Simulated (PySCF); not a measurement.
**Calculated NMR data**

All values are calculated (PySCF 2.14.0 with density-fitted response routines): GFN2-xTB structure, shieldings: GIAO PBE0/pcSseg-1. Relativity neglected, no solvent model, rapidly exchanging positions averaged, one conformer.

Chemical shifts δ = σref − σ; 1H, 13C against TMS, all at this level. Splittings of carbon signals by F and P are missing where no couplings were computed. Where no couplings were computed, multiplicities follow the n + 1 count of equivalent neighbours, and m marks all less simple cases (inequivalent or close neighbours, rings, F or P nearby). Shifts are as computed. Against solution values, carbons near 30 ppm lie about +3 ppm off and those near 130 ppm about +5 ppm. Of 1309 compounds with measured shifts, 239 miss one by over three times the rms of a fit or turn the order of signals round; such compounds aren't used in these exercises. OH and NH positions are gas-phase values without hydrogen bonding to other molecules.

**1.** SMILES N#C[C@@H]1CCN[SiH2]/C1=C/F, C6H9FN2Si. 1H NMR (600 MHz, computed): δ 6.76 (m, 1H), 5.49 (m, 1H), 4.83 (m, 1H), 4.27 (m, 1H), 3.94 (m, 1H), 3.13 (m, 1H), 1.89 (m, 1H), 1.76 (m, 1H), 0.29 (br s, 1H). 13C{1H} NMR (computed): δ 160.5, 123.5, 113.8, 42.4, 35.9, 25.6.

**2.** SMILES C1OC=C[C@H](N[SiH3])C1, C5H11NOSi. 1H NMR (600 MHz, computed): δ 6.48 (d, 1H), 4.88 (m, 1H), 4.69 (s, 3H), 4.31 (m, 1H), 4.07 (m, 1H), 3.46 (m, 1H), 2.01 (m, 1H), 1.36 (m, 1H), -0.34 (br s, 1H). 13C{1H} NMR (computed): δ 152.5 (CH), 113.2 (CH), 67.4 (CH2), 50.0 (CH), 37.9 (CH2).

Run times: of two timed runs behind this (PBE0/pcSseg-1 NMR shielding; inputs of 19 atoms), the shorter needed 62 s of wall time and the longer 86 s, on one thread of Arm Neoverse N1. The hosts were shared with other jobs, which can slow a run.
